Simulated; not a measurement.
Reactions of CH8SSi2, SMILES `[SiH3]C([SiH3])S`.

Gas-phase electronic energies from the program, PBE0-D4/def2-TZVP geometries. CCSD(T)/CBS is the MP2 limit (def2-TZVPP, def2-QZVPP) plus CCSD(T) − MP2 in def2-TZVPP, frozen cores. This one scheme is used for every species. def2 core potentials past Kr. For Sn outer-core shells are correlated without core-valence functions, which leaves a few kJ/mol of doubt a bond. One conformer a species, not always the lowest.

(1) Order these by ΔE at CCSD(T)/CBS, lowest first. (Estimate.)
A. `[SiH3]C([SiH3])S` + `N=C(F)O[SiH3]` → `N=C([SiH3])O[SiH3]` + `FC([SiH3])S`
B. `[SiH3]C([SiH3])S` + `BO[SiH3]` → `[SiH3]BO[SiH3]` + `[SiH3]CS`
C. `[SiH3]C([SiH3])S` + `C1[SiH2]S1` → `[SiH3][SiH]1CS1` + `[SiH3]CS`
D. `[SiH3]C([SiH3])S` + `CC(N)N` → `CC(N)N[SiH3]` + `[SiH3]CS`
E. `[SiH3]C([SiH3])S` + `N=C[SiH2]N` → `N=C([SiH3])[SiH2]N` + `[SiH3]CS`
F. `[SiH3]C([SiH3])S` + `BO` → `BOC([SiH3])[SiH3]` + H₂S
G. `[SiH3]C([SiH3])S` + `[OH][SnH2][Cl]` → `[SiH3][O][SnH2][Cl]` + `[SiH3]CS`
H. `[SiH3]C([SiH3])S` + `F[CH2][SnH2][F]` → `F[CH2][SnH2][SiH3]` + `FC([SiH3])S`

Largest T1 diagnostic: 0.014, for `N=C([SiH3])O[SiH3]`.

Answers

(1) G (-100.0 kJ/mol), D (-40.4 kJ/mol), C (-4.9 kJ/mol), E (+13.7 kJ/mol), B (+26.9 kJ/mol), A (+45.8 kJ/mol), F (+63.7 kJ/mol), H (+127.9 kJ/mol).

Wall times of runs on species here (3 to 15 atoms): PBE0-D4/def2-TZVPP single point (20 runs), 0.25 to 7.5 s each; PBE0-D4/def2-TZVP vibrational analysis (15 runs), 2.9 s to 3.8 min each. They ran on 2 to 4 threads of various AMD EPYC, Arm Neoverse and Intel Xeon processors (where recorded). Some hosts were shared, and the program was a development build.
